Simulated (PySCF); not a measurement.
NICS in rings of unrelated molecules.

Probes without a nucleus sit at each ring's centroid and 1 Å off its mean plane on both sides; NICS is minus the shielding there, NICSzz its component along the normal. Level: GIAO PBE0/pcSseg-1 (PySCF, non-relativistic, gas phase) on the GFN2-xTB geometries, one conformer each. Atom numbers follow the mapped SMILES.

Task: Order these rings by mean NICS(1)zz, lowest (most negative) first (ppm).
A. ring Si2–C4–C5–C6–O7 in `[CH3:1][Si:2]1([CH3:3])[CH2:4][CH2:5][CH2:6][O:7]1`
B. ring C5–C6–C7–C8–C9–C10 in `[CH3:1][O:2][SiH2:3][SiH2:4][c:5]1[cH:6][cH:7][cH:8][cH:9][cH:10]1`
C. ring C3–C4–C5–C6–O8 in `[SiH3:1][O:2][c:3]1[cH:4][cH:5][c:6]([Cl:7])[o:8]1`
D. ring Si4–C5–Si6–Si7–Si8 in `[CH3:1][C:2]#[C:3][Si@@H:4]1[CH2:5][SiH2:6][SiH2:7][SiH2:8]1`
E. ring C3–C4–C5–C6–C7 in `[OH:1][SiH2:2][CH:3]1[CH2:4][CH2:5][CH2:6][CH2:7]1`
F. ring C4–C5–C6–Si7 in `[CH3:1][C@@H:2]([OH:3])[C@H:4]1[CH2:5][CH2:6][SiH2:7]1`
G. ring C4–O5–Si6–O8–Si9 in `[O:1]=[CH:2][O:3][C@@H:4]1[O:5][Si@H:6]([F:7])[O:8][SiH2:9]1`

Result: B (-28.8), C (-20.3), E (-4.6), A (-3.5), G (-1.4), D (1.0), F (6.0).

```csv
SMILES,ring,NICS(0),NICS(1),NICS(1)zz,HOMA,rms pucker (Å),ring atoms with four or more neighbours
CO[SiH2][SiH2]c1ccccc1,6-membered carbocycle; formal bonds all aromatic,-7.9,-11.4,-28.8,1.00,0.00,0
[SiH3]Oc1ccc(Cl)o1,5-membered ring with O; formal bonds all aromatic,-12.1,-8.5,-20.3,0.34,0.00,0
O[SiH2]C1CCCC1,5-membered carbocycle; formal bonds all single,-6.0,-4.2,-4.6,–,0.18,5
C[Si]1(C)CCCO1,5-membered ring with O and Si; formal bonds all single,-5.7,-3.2,-3.5,–,0.16,4
O=CO[C@@H]1O[Si@H](F)O[SiH2]1,5-membered ring with 2 O and 2 Si; formal bonds all single,-5.2,-2.3,-1.4,–,0.10,3
CC#C[Si@@H]1C[SiH2][SiH2][SiH2]1,5-membered ring with 4 Si; formal bonds all single,-2.7,-3.0,1.0,–,0.19,5
C[C@@H](O)[C@H]1CC[SiH2]1,4-membered ring with Si; formal bonds all single,1.8,-0.2,6.0,–,0.06,4
```

NICS(0) gives another order. The isotropic NICS(1) gives another order. HOMA uses Krygowski's 1993 parameters; it is left out where a ring has a four-coordinate atom, a triple bond, no multiple bond or a kind of bond without parameters. NICS(1) and NICS(1)zz are means over the two faces.

Run times: 7 timed runs behind this (PBE0/pcSseg-1 NMR shielding; inputs of 13 to 22 atoms) took 31 s to 1.7 min of wall time each (median 52 s), on one thread of Arm Neoverse N1 or Arm Neoverse V1. The hosts were shared with other jobs, which can slow a run.
